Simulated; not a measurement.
The numbers below are computed, except where a source is named.
All-electron atom: Mc in [Rn] 5f14 6d10 7s2 7p3 (a chosen configuration; the ground configuration is not known).

Code: a radial shooting solver on a logarithmic mesh with Libxc functionals. Model: scalar-relativistic Kohn-Sham, r2SCAN, spin-polarised, spherical densities, finite nucleus; open shells are filled with parallel spins first (spin-orbit coupling, left out, can overturn this in heavy ions); meta-GGA in the generalised Kohn-Sham scheme; Fermi nuclear charge, rms radius 6.1 fm (estimated from 0.836 A^(1/3) + 0.57 fm).

Energy parts (hartree):
total: -50433.2695
kinetic: 68448.9726
electron-nucleus: -135919.9503
Hartree: 17755.3807
exchange-correlation: -717.6725

Orbitals (lengths in bohr, moments of r in powers of bohr; r(max) is where P^2 peaks; r(90%) holds 90 % of the orbital's charge):
orbital  occ.  eigenvalue (hartree)      <r^4>       <r>    r(max)  r(90%)
1s up       1             -7609.175  5.219e-08  0.009298  0.004875  0.0179
1s down     1             -7609.174  5.219e-08  0.009298  0.004875  0.0179
2s up       1             -1572.313  6.219e-06   0.03909   0.03245  0.0621
2s down     1             -1572.313  6.219e-06   0.03909   0.03245  0.0621
2p up       3             -1156.862  8.056e-06   0.04012   0.03069  0.0662
2p down     3             -1156.862  8.056e-06   0.04012   0.03069  0.0662
3s up       1             -425.1769  0.0002231    0.1025   0.09454   0.152
3s down     1             -425.1765  0.0002231    0.1025   0.09454   0.152
3p up       3             -314.5845  0.0003486    0.1131    0.1041   0.170
3p down     3             -314.5841  0.0003486    0.1131    0.1041   0.170
3d up       5             -251.1068  0.0002852    0.1048   0.08667   0.162
3d down     5             -251.1064  0.0002852    0.1048   0.08667   0.162
4s up       1             -123.6696   0.004143    0.2185    0.2100   0.312
4s down     1             -123.6688   0.004143    0.2185    0.2100   0.312
4p up       3             -87.88609   0.006991    0.2475    0.2374   0.356
4p down     3             -87.88541   0.006991    0.2475    0.2374   0.356
4d up       5             -63.67034   0.008557    0.2561    0.2405   0.376
4d down     5             -63.66960   0.008557    0.2561    0.2405   0.376
4f up       7             -41.73787   0.007661    0.2425    0.2025   0.368
4f down     7             -41.73715   0.007660    0.2425    0.2025   0.368
5s up       1             -33.14231    0.05938    0.4306    0.4181   0.605
5s down     1             -33.14019    0.05938    0.4306    0.4181   0.605
5p up       3             -21.23985     0.1108    0.5009    0.4821   0.707
5p down     3             -21.23832     0.1108    0.5009    0.4821   0.707
5d up       5             -12.30547     0.1861    0.5624    0.5288   0.808
5d down     5             -12.30370     0.1860    0.5623    0.5288   0.808
5f up       7              -4.16576     0.4027    0.6557    0.5761   0.980
5f down     7              -4.16319     0.4027    0.6556    0.5761   0.980
6s up       1              -6.55998     0.9658    0.8646    0.8191    1.21
6s down     1              -6.55480     0.9681    0.8649    0.8191    1.21
6p up       3              -3.21591      2.446     1.080    0.9950    1.53
6p down     3              -3.21467      2.437     1.080    0.9956    1.53
6d up       5              -0.81733      10.50     1.481     1.252    2.20
6d down     5              -0.80688      9.339     1.456     1.250    2.14
7s up       1              -0.71569      37.22     2.095     1.827    3.04
7s down     1              -0.66065      30.83     2.015     1.792    2.90
7p up       3              -0.18879      222.8     3.201     2.653    4.77

The highest occupied level is 7p up at -5.137 eV. The electron density at the nucleus is 5.382e+07 e/bohr^3 (large components only). Spin moment in Bohr magnetons: 3.

Cost: the calculation behind this took 0.43 s on one thread (processor not recorded).
